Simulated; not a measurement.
Polarisabilities and homonuclear dispersion coefficients (atomic units). Level of theory: scalar-relativistic Kohn-Sham, LB94 model potential, spin-polarised, spherical densities, finite nucleus; Fermi nuclear charge, rms radius of each element as measured or else 0.836 A^(1/3) + 0.57 fm (a radial shooting solver on a logarithmic mesh with Libxc functionals). Response by self-consistent Sternheimer equations with the Hartree and adiabatic LDA kernel, the relativistic mass of each level held fixed and spin-orbit coupling left out. "Uncoupled" leaves out the induced potential. Quadrupole and octupole values are given only where no p, d or f shell is open.

\begin{tabular}{lrrrrrrrr}
species & configuration & alpha1 (bohr^3) & alpha1, uncoupled & alpha2 (bohr^5) & alpha3 (bohr^7) & C6 & C8 & recommended alpha1 \\ \hline
He & [He] & 1.390 & 1.524 & 2.562 & 11.08 & 1.468 & 14.69 & 1.38375 +/- 2e-05 \\
Li+ & [He] & 0.1984 & 0.2123 & 0.1225 & 0.1836 & 0.08162 & 0.2793 & - \\
Be2+ & [He] & 0.05388 & 0.05680 & 0.01637 & 0.01230 & 0.01169 & 0.01988 & - \\
B3+ & [He] & 0.02018 & 0.02107 & 0.003628 & 0.001633 & 0.002699 & 0.002731 & - \\
C4+ & [He] & 0.009177 & 0.009517 & 0.001088 & 0.0003256 & 0.0008321 & 0.0005571 & - \\
N5+ & [He] & 0.004751 & 0.004903 & 0.0003991 & 0.00008506 & 0.0003103 & 0.0001468 & - \\
O6+ & [He] & 0.002699 & 0.002775 & 0.0001689 & 0.00002694 & 0.0001314 & 0.00004618 & - \\
F7+ & [He] & 0.001644 & 0.001685 & 0.00007959 & 9.853e-06 & 0.00006145 & 0.00001679 & - \\
Ne8+ & [He] & 0.001058 & 0.001081 & 0.00004077 & 4.030e-06 & 0.00003147 & 6.959e-06 & - \\
\end{tabular}

Recommended values: Schwerdtfeger and Nagle, table of static dipole polarisabilities (2023 update), measured or computed.

Run times: 9 timed runs behind this took 0.12 to 0.13 s of wall time each (median 0.12 s), on one thread (processor not recorded).
